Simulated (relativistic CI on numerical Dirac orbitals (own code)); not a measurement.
**Forbidden lines of Fm²²⁺**

These numbers are calculated, not measured: Dirac-Coulomb-Breit CI, orbitals from a KLI potential per configuration, a model potential for QED, unscaled Slater integrals (own radial code, finite nucleus).

Configuration list (outside the closed core [Kr] 4d10 4f14): 5s2 5p6 5d10, 5s2 5p6 5d9 5f, 5s2 5p6 5d9 6s, 5s2 5p6 5d9 5g, 5s2 5p5 5d10 5f, 5s2 5p6 5d9 6p, 5s2 5p6 5d9 6d, 5s2 5p5 5d10 5g, 5s 5p6 5d10 5f, 5s2 5p5 5d10 6s, 5s2 5p6 5d9 7s, 5s2 5p6 5d9 6f, 5s2 5p6 5d9 7p, 5s2 5p5 5d10 6p, 5s 5p6 5d10 5g, 5s2 5p6 5d9 7d, 5s2 5p6 5d9 6g, 5s2 5p6 5d9 8s. Double excitations out of closed p, d and f shells are left out; levels of such configurations are missing from the list, as are those of other unlisted configurations, and high levels can miss mixing partners.

```tsv
λ vac (Å)	Lower	Upper	Type	A (s⁻¹)	log gf
80.280	5s2 5p6 5d10 1S_0 [1]	5s2 5p6 5d9 6s 3D_2 [16]	E2	1.26e+07	-4.21
83.335	5s2 5p6 5d10 1S_0 [1]	5s2 5p6 5d9 5f 1D°_2 [11]	M2	3.25e+04	-6.77
85.063	5s2 5p6 5d10 1S_0 [1]	5s2 5p6 5d9 5f 3D°_2 [7]	M2	7.06e+03	-7.42
89.955	5s2 5p6 5d10 1S_0 [1]	5s2 5p6 5d9 6s 1D_2 [3]	E2	1.05e+07	-4.20
664.53	5s2 5p6 5d9 5f 3H°_6 [9]	5s2 5p6 5d9 5f 1H°_5 [22]	M1	3.57e+04	-4.58
748.48	5s2 5p6 5d9 5f 3G°_5 [13]	5s2 5p6 5d9 5f 3G°_4 [24]	M1	2.25e+04	-4.77
763.16	5s2 5p6 5d9 5f 3H°_5 [6]	5s2 5p6 5d9 5f 3H°_4 [18]	M1	2.95e+04	-4.64
784.46	5s2 5p6 5d9 6s 1D_2 [3]	5s2 5p6 5d9 6s 3D_1 [15]	M1	3.80e+04	-4.98
801.72	5s2 5p6 5d9 5f 3F°_4 [12]	5s2 5p6 5d9 5f 1H°_5 [22]	M1	1.15e+03	-5.91
867.87	5s2 5p6 5d9 5f 3G°_5 [13]	5s2 5p6 5d9 5f 1H°_5 [22]	M1	6.14e+03	-5.12
901.99	5s2 5p6 5d9 5f 3G°_4 [10]	5s2 5p6 5d9 5f 3H°_4 [18]	M1	4.91e+03	-5.27
1384.0	5s2 5p6 5d9 6s 3D_3 [2]	5s2 5p6 5d9 5f 3H°_5 [6]	E3	7.39e-07	-14.63
1576.8	5s2 5p6 5d9 6s 1D_2 [3]	5s2 5p6 5d9 5f 3H°_5 [6]	E3	8.73e-07	-14.45
1919.3	5s2 5p6 5d9 5f 3H°_5 [6]	5s2 5p6 5d9 5f 3G°_5 [13]	M1	1.51e+02	-6.04
2836.3	5s2 5p6 5d9 5f 3H°_6 [9]	5s2 5p6 5d9 5f 3G°_5 [13]	M1	2.00e+01	-6.58
3131.4	5s2 5p6 5d9 5f 3G°_4 [10]	5s2 5p6 5d9 5f 3G°_5 [13]	M1	3.17e+02	-5.29
5936.6	5s2 5p6 5d9 5f 3H°_5 [6]	5s2 5p6 5d9 5f 3H°_6 [9]	M1	6.26e+01	-5.37
```

Terms are leading LS components. Brackets give the number of a level in order of energy, since labels repeat. The list gives strong lines, with weight on those to low levels, among the lowest 195 of 199 levels, so that lines to higher ones, which can be the strongest, are missing. Levels whose partners in the same complex of configurations lie outside the list can be far off, and so can their lines. Rates are taken at the computed energies, electric ones in the length gauge.

At this charge energies of transitions that change n are usually good to better than 1 %, and those within a shell (Δn = 0) to a few per cent.

**Question.** From the table, what is the radiative lifetime of 5s2 5p6 5d9 5f 1H°_5?

**Answer.** The listed rates from this level add up to about 4.30e+04 s⁻¹, 98 % of its decay; with all channels τ = 2.29e-05 s.

LS names give the leading component of a level, which can be under half, so a name can repeat, a term be missing and a line seem to break the LS rules.

The calculation behind this took 3.2 s of wall time on one thread of Arm Neoverse N1. The host was shared with other jobs.
